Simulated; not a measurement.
Gas-phase electronic energies from the program, PBE0-D4/def2-TZVP geometries. CCSD(T)/CBS adds triple-zeta CCSD(T) − MP2 to the extrapolated MP2 energy (def2 sets, frozen cores). This one scheme is used for every species. DFT in def2-TZVPP. Each species was taken in one conformer, which may not be the lowest.

Reaction (formal exchange of groups at the Si–C bond): `CC[Si]O[SiH3]` + `OC(O)=CF` → `O[Si]O[SiH3]` + `CC/C(O)=C/F`

(1) Is it downhill or uphill in electronic energy at CCSD(T)/CBS, and by how much? (Estimate.)

(2) What do these levels give: LDA (SPW92), PBE-D4, r2SCANh-D4, CAM-B3LYP, RPA@PBE/def2-TZVPP, MP2/def2-QZVPP? (An estimate is asked.)

Largest T1 diagnostic among the species: 0.014.

## Answers

(1) The program gave: Downhill: ΔE = -51.5 kcal/mol.

(2) The program gave: LDA (SPW92) -47.4, PBE-D4 -47.1, r2SCANh-D4 -49.6, CAM-B3LYP -51.2, RPA@PBE/def2-TZVPP -50.2, MP2/def2-QZVPP -53.6 kcal/mol.

Leaving LDA and LC-ωPBE aside and taking each functional with its dispersion term where it has one, the values, not all of them listed here, spread over 5.7 kcal/mol, from B2PLYP to revPBE-D4. From BLYP to BHLYP (50 % exact exchange), in def2-TZVPP and without D4, ΔE moves by −1.0 kcal/mol. At CCSD(T), def2-SVP lies +4.4 kcal/mol from the extrapolated value and def2-TZVPP +0.4 kcal/mol.

Wall-clock times of runs on species here (8 to 13 atoms): revPBE-D4/def2-TZVPP single point (4 runs), 1.1 to 2.1 s each; PBE0-D4/def2-TZVP vibrational analysis (4 runs), 64 s to 3.7 min each. They ran on 2 to 4 threads of AMD EPYC 7R13 or Intel Xeon Platinum 8581C (where recorded). Some hosts were shared with other jobs. The program was a development build.
